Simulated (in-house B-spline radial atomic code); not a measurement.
# Ionising Ac⁺ with different functionals

Computed with a B-spline radial code for spherical atoms: four-component Dirac-Coulomb Hamiltonian, Fermi nucleus of rms radius 5.66974 fm, spin-restricted, spherical fractional occupations for the functionals. The ionisation energy is the difference of two self-consistent energies, [Rn] 7s2 → [Rn] 7s1, without Breit or QED terms; ε is the level of the shell that loses the electron (mean over j).

Hybrids are left out here: with spherical fractional occupations of an open shell their exact exchange keeps a self-interaction that integer-occupation calculations don't have.

```tsv
method	rung	ΔSCF (eV)	-ε(7s) (eV)
LDA VWN5	LDA	12.16	9.45
relativistic LDA	LDA	12.14	9.43
LDA PW92	LDA	12.16	9.45
LDA exchange-only	LDA	11.21	8.51
PBE	GGA	11.91	9.25
PBEsol	GGA	11.95	9.30
BLYP	GGA	11.86	9.13
RPBE	GGA	11.79	9.17
PW91	GGA	11.96	9.30
BP86	GGA	12.10	9.42
AM05	GGA	11.88	9.22
OLYP	GGA	11.53	8.91
```

(1) How do they compare with the NIST value?

## Answers

(1) NIST lists 11.75 eV ± 0.03 (semi-empirical, ground level to ground level). Errors run from -0.54 to +0.41 eV; RPBE is closest (+0.04 eV), but part of that can be cancellation, since the calculations leave out Breit-QED terms, spin polarisation.

Run times: 12 timed runs behind this took 4.4 to 5.3 s of wall time each (median 4.6 s), on one thread (processor not recorded).
